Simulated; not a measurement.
Reaction (cleavage of the Si–Si bond): `CB[SiH2][SiH2][AlH2]` + `BS` → `BS[SiH2]BC` + `[AlH2][SiH3]`

Calculated with an electronic-structure code (gas phase, PBE0-D4/def2-TZVP geometries, no zero-point term in ΔE). CCSD(T)/CBS adds triple-zeta CCSD(T) − MP2 to the extrapolated MP2 energy (def2 sets, frozen cores). This one scheme is used for every species. DFT in def2-TZVPP. Each species was taken in one conformer, which may not be the lowest.

| species | PBE0-D4 energy (Eh) |
| --- | --- |
| `CB[SiH2][SiH2][AlH2]` | -889.95156 |
| `BS` | -424.69639 |
| `BS[SiH2]BC` | -779.98804 |
| `[AlH2][SiH3]` | -534.66734 |

Work out ΔE.

ΔE = (-779.98804) + (-534.66734) − (-889.95156) − (-424.69639) = -0.00743 Eh = -0.20 eV. CCSD(T)/CBS gives -0.31 eV.

Largest T1 diagnostic among the species: 0.015.

The D4 term adds +0.07 eV with B3LYP and +0.04 eV with PBE0; it sums over pairs of atoms, weighted by their polarisabilities, and B3LYP, whose exchange is more repulsive, gets the larger term. In def2-TZVPP, CCSD(T) changes the Hartree–Fock value by +0.29 eV (the triples alone add +0.04 eV) and MP2 changes it by +0.21 eV. From PBE to PBE0 (25 % exact exchange), in def2-TZVPP and without D4, ΔE moves by −0.03 eV.

B3LYP here is the variant with VWN-RPA as its local correlation; programs differ in this.

Wall-clock times of runs on species here (5 to 15 atoms): PBE0-D4/def2-TZVPP single point (4 runs), 0.55 to 6.5 s each; CCSD(T)/def2-TZVPP single point (4 runs), 1.5 s to 20 min each. They ran on 2 to 4 threads of various AMD EPYC and Arm Neoverse processors (where recorded). Some hosts were shared with other jobs. The program was a development build.
